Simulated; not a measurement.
Nudged elastic band run: F2GeH2O

input.yaml

```yaml
crystal:
  periodic: [false, false, false]
  atoms:
    - { symbol: Ge, position_ang: [0.225693, -0.070801, 0.433924] }
    - { symbol: H, position_ang: [-0.236585, 0.18893, 1.840771] }
    - { symbol: O, position_ang: [1.92105, -0.369944, 0.35193] }
    - { symbol: H, position_ang: [2.317201, -0.542755, -0.489897] }
    - { symbol: F, position_ang: [-0.160408, 1.231404, -0.598917] }
    - { symbol: F, position_ang: [-0.60505, -1.388933, -0.261811] }
basis:
  gaussian: { orbitals: def2-SVP }
hamiltonian:
  xc: hf
neb:
  order_check: false
  images: 5
  f_tol: 0.05
  max_iterations: 60
  final_atoms:
    - { symbol: Ge, position_ang: [-0.5373659, 0.70889624, 0.37114921] }
    - { symbol: H, position_ang: [1.28468852, -1.15782219, 0.90715384] }
    - { symbol: O, position_ang: [1.47583129, -0.22654966, 0.86792039] }
    - { symbol: H, position_ang: [2.01509404, -0.09695765, 0.09546774] }
    - { symbol: F, position_ang: [0.19958794, 0.80880138, -1.21931483] }
    - { symbol: F, position_ang: [-0.97593489, -0.98846712, 0.25362365] }
  initial_path:
    images:
      - { positions_ang: [[0.225693, -0.070801, 0.433924], [-0.236585, 0.18893, 1.840771], [1.92105, -0.369944, 0.35193], [2.317201, -0.542755, -0.489897], [-0.160408, 1.231404, -0.598917], [-0.60505, -1.388933, -0.261811]] }
      - { positions_ang: [[0.15042484, -0.04672038, 0.28974511], [0.15056698, 0.12353437, 1.72280204], [1.91487669, -0.24738471, 0.40539752], [2.28426712, -0.67978401, -0.19658015], [-0.37069702, 1.27953305, -0.5825038], [-0.66753761, -1.38127732, -0.36286072]] }
      - { positions_ang: [[0.07515668, -0.02263976, 0.14556623], [0.53771897, 0.05813875, 1.60483307], [1.90870337, -0.12482542, 0.45886505], [2.25133324, -0.81681302, 0.0967367], [-0.58098604, 1.3276621, -0.5660906], [-0.73002522, -1.37362165, -0.46391044]] }
      - { positions_ang: [[-0.00011148, 0.00144087, 0.00138734], [0.92487095, -0.00725688, 1.48686411], [1.90253006, -0.00226614, 0.51233257], [2.21839936, -0.95384203, 0.39005355], [-0.79127505, 1.37579115, -0.5496774], [-0.79251283, -1.36596597, -0.56496017]] }
      - { positions_ang: [[-0.17919629, 0.23725933, 0.1246413], [1.04481014, -0.39077865, 1.29362735], [1.76029713, -0.07702731, 0.63086185], [2.15063092, -0.66821391, 0.29185828], [-0.46098739, 1.18679456, -0.77288988], [-0.85365352, -1.24013302, -0.29209889]] }
      - { positions_ang: [[-0.35828109, 0.47307779, 0.24789525], [1.16474933, -0.77430042, 1.1003906], [1.61806421, -0.15178848, 0.74939112], [2.08286248, -0.38258578, 0.19366301], [-0.13069972, 0.99779797, -0.99610235], [-0.9147942, -1.11430007, -0.01923762]] }
      - { positions_ang: [[-0.5373659, 0.70889624, 0.37114921], [1.28468852, -1.15782219, 0.90715384], [1.47583129, -0.22654966, 0.86792039], [2.01509404, -0.09695765, 0.09546774], [0.19958794, 0.80880138, -1.21931483], [-0.97593489, -0.98846712, 0.25362365]] }
```

Launched with:

```bash
$ dft run input.yaml --threads 1 --pin off --max-ram 2048MiB --backend cpu --events-out ev --progress --plain --runs-dir out
```

Output, in part (warnings, iteration lines, the closing report on the highest movable image, with atoms numbered from 0):

```
NEB end point (image 0): max|allowed force component| = 3.353e-3 eV/Å (the criterion of neb.relax_end_points is 1.000e-2)
NEB end point (image 6): max|allowed force component| = 2.726e-2 eV/Å (the criterion of neb.relax_end_points is 1.000e-2)
NEB iter   1: max|band force component| = 3.066e1 eV/Å  barrier→ = 9.7882 eV  barrier← = 9.4334 eV  Δτ_max = 0.1932 Å  (243 SCF iters)
NEB iter   2: max|band force component| = 8.569e0 eV/Å  barrier→ = 3.9363 eV  barrier← = 3.5814 eV  Δτ_max = 0.1965 Å  (188 SCF iters)
NEB iter   3: max|band force component| = 4.834e0 eV/Å  barrier→ = 3.7286 eV  barrier← = 3.3737 eV  Δτ_max = 0.1971 Å  (178 SCF iters)
NEB iter   4: max|band force component| = 2.229e0 eV/Å  barrier→ = 3.1498 eV  barrier← = 2.7949 eV  Δτ_max = 0.2000 Å  (176 SCF iters)
NEB iter   5: max|band force component| = 1.399e0 eV/Å  barrier→ = 2.4529 eV  barrier← = 2.0981 eV  Δτ_max = 0.1775 Å  (162 SCF iters)
NEB iter   6: max|band force component| = 2.097e0 eV/Å  barrier→ = 1.7201 eV  barrier← = 1.3653 eV  Δτ_max = 0.0802 Å  (163 SCF iters)
NEB iter   7: max|band force component| = 2.879e0 eV/Å  barrier→ = 1.7505 eV  barrier← = 1.3957 eV  CI = image 2  Δτ_max = 0.0910 Å  (168 SCF iters)
NEB iter   8: max|band force component| = 2.999e0 eV/Å  barrier→ = 1.7601 eV  barrier← = 1.4053 eV  CI = image 2  Δτ_max = 0.1756 Å  (169 SCF iters)
NEB iter   9: max|band force component| = 3.213e0 eV/Å  barrier→ = 1.9155 eV  barrier← = 1.5606 eV  CI = image 2  Δτ_max = 0.1921 Å  (167 SCF iters)
NEB iter  10: max|band force component| = 3.450e0 eV/Å  barrier→ = 2.3911 eV  barrier← = 2.0362 eV  CI = image 2  Δτ_max = 0.2000 Å  (173 SCF iters)
NEB iter  11: max|band force component| = 2.748e0 eV/Å  barrier→ = 3.3350 eV  barrier← = 2.9802 eV  CI = image 2  Δτ_max = 0.2000 Å  (168 SCF iters)
NEB iter  12: max|band force component| = 6.796e-1 eV/Å  barrier→ = 3.6039 eV  barrier← = 3.2491 eV  CI = image 2  Δτ_max = 0.1936 Å  (181 SCF iters)
NEB iter  13: max|band force component| = 8.283e-1 eV/Å  barrier→ = 3.6042 eV  barrier← = 3.2494 eV  CI = image 2  Δτ_max = 0.0980 Å  (177 SCF iters)
NEB iter  14: max|band force component| = 4.019e-1 eV/Å  barrier→ = 3.5746 eV  barrier← = 3.2197 eV  CI = image 2  Δτ_max = 0.0479 Å  (175 SCF iters)
NEB iter  15: max|band force component| = 3.453e-1 eV/Å  barrier→ = 3.5707 eV  barrier← = 3.2159 eV  CI = image 2  Δτ_max = 0.0296 Å  (176 SCF iters)
NEB iter  16: max|band force component| = 1.723e-1 eV/Å  barrier→ = 3.5634 eV  barrier← = 3.2086 eV  CI = image 2  Δτ_max = 0.0261 Å  (177 SCF iters)
NEB iter  17: max|band force component| = 5.647e-2 eV/Å  barrier→ = 3.5617 eV  barrier← = 3.2068 eV  CI = image 2  Δτ_max = 0.0150 Å  (176 SCF iters)
NEB iter  18: max|band force component| = 2.874e-2 eV/Å  barrier→ = 3.5609 eV  barrier← = 3.2060 eV  CI = image 2  Δτ_max = 0.0000 Å  (461 SCF iters)
Total energy: -63940.15692751 eV, -2349.7574268909 hartree
Atom 0 at    -0.180648     0.058429     0.353060 Å, force    -0.023373    -0.003215     0.007523 eV/Å
Atom 1 at     0.865960    -0.078807     1.595961 Å, force    -0.007814     0.008480     0.000957 eV/Å
Atom 2 at     1.699107    -0.090072     0.486012 Å, force     0.013548    -0.028746    -0.008016 eV/Å
Atom 3 at     2.236158    -0.809528     0.163276 Å, force     0.024148     0.014154     0.002692 eV/Å
Atom 4 at    -0.528632     1.297527    -0.771902 Å, force    -0.001032    -0.004333    -0.002487 eV/Å
Atom 5 at    -0.630045    -1.329648    -0.550406 Å, force    -0.005478     0.013660    -0.000668 eV/Å
Dipole moment:     0.275772    -0.237204     0.499606 e Å
```

The run converged. Neighbouring images differ by up to 3.3 eV, so the band resolves the path poorly. A vibrational analysis at the climbing image gives one clearly imaginary mode, 1951i cm⁻¹: a first-order saddle point. The orbitals stay closed-shell, which can raise the energy where a bond breaks towards radicals; this wasn't checked here.

Final band (atoms are numbered from 1 in the order of the input):

```json
{"image": "0", "path coordinate (Å)": "0.00", "energy (eV)": "0.00", "Ge1–H2 (Å)": "1.50", "Ge1–O3 (Å)": "1.72", "H2–O3 (Å)": "2.68"}
{"image": "1", "path coordinate (Å)": "1.02", "energy (eV)": "0.28", "Ge1–H2 (Å)": "1.50", "Ge1–O3 (Å)": "1.72", "H2–O3 (Å)": "2.49"}
{"image": "2", "path coordinate (Å)": "2.04", "energy (eV)": "3.56", "Ge1–H2 (Å)": "1.63", "Ge1–O3 (Å)": "1.89", "H2–O3 (Å)": "1.39"}
{"image": "3", "path coordinate (Å)": "2.79", "energy (eV)": "0.79", "Ge1–H2 (Å)": "2.33", "Ge1–O3 (Å)": "2.21", "H2–O3 (Å)": "0.95"}
{"image": "4", "path coordinate (Å)": "3.53", "energy (eV)": "0.44", "Ge1–H2 (Å)": "2.86", "Ge1–O3 (Å)": "2.28", "H2–O3 (Å)": "0.95"}
{"image": "5", "path coordinate (Å)": "4.27", "energy (eV)": "0.39", "Ge1–H2 (Å)": "2.84", "Ge1–O3 (Å)": "2.28", "H2–O3 (Å)": "0.95"}
{"image": "6", "path coordinate (Å)": "5.01", "energy (eV)": "0.35", "Ge1–H2 (Å)": "2.66", "Ge1–O3 (Å)": "2.27", "H2–O3 (Å)": "0.95"}
```

Time of the run: 2.2 min on 1 thread of Arm Neoverse V1 (shared host), peak memory 0.16 GiB.
